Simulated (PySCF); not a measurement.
Compound: C6H7N.
SMILES with atom numbers: `[CH:1]#[C:2][CH2:3][CH2:4][CH2:5][C:6]#[N:7]` (hydrogens: H8 on C1; H9, H10 on C3; H11, H12 on C4; H13, H14 on C5)

Level: wB97X-D/pcSseg-2 in PySCF, non-relativistic, on one gas-phase PBE0-D3(BJ)/def2-TZVP geometry that isn't relaxed in the solvent. The solvent is an IEF-PCM continuum (cavity from Bondi-type radii × 1.2). Only the electrostatic response of the medium enters.

Gas phase at wB97X-D/pcSseg-2: HOMO -9.94 eV, LUMO 1.81 eV, dipole 3.94 D.

**Question.** What does the continuum do to the energy, the frontier levels and the dipole at wB97X-D/pcSseg-2 in chloroform?

**Answer.** 
```tsv
solvent	ε	E(solvent) − E(gas) (kcal/mol)	polarisation term (kcal/mol)	distortion of the solute (kcal/mol)	HOMO (eV)	LUMO (eV)	dipole (D)
chloroform	4.711	-6.26	-7.19	0.93	-9.83	2.07	4.76
```

The polarisation term is half the interaction of the solute with the surface charges that it induces; the rest is the cost of distorting the solute's density. The sum is the electrostatic part of solvation alone.

**Question.** Which radius a makes the point-dipole formula ΔE = −[(ε − 1)/(2ε + 1)]·μ²/a³ give the value in chloroform, with the gas-phase dipole?

**Answer.** μ = 1.550 au and |ΔE| = 0.00998 Eh give a = 2.33 Å; the farthest nucleus lies 3.69 Å from the centroid of the nuclei, so such a sphere wouldn't even hold the nuclei. The formula assumes a rigid point dipole at the centre of a sphere.

Shape of the structure used: `[CH:1]#[C:2][CH2:3][CH2:4][CH2:5][C:6]#[N:7]`: C2–C3–C4–C5 62°, C3–C4–C5–C6 63°.

wB97X-D is run here without its empirical dispersion term; that term would change no orbital, density or response property at a fixed geometry.

Of two timed runs behind this (wB97X-D/pcSseg-2 NMR shielding; inputs of 14 atoms), the shorter took 81 s of wall time and the longer 83 s, on one thread of Intel Xeon Platinum 8375C. The hosts were shared, so the times are rough.
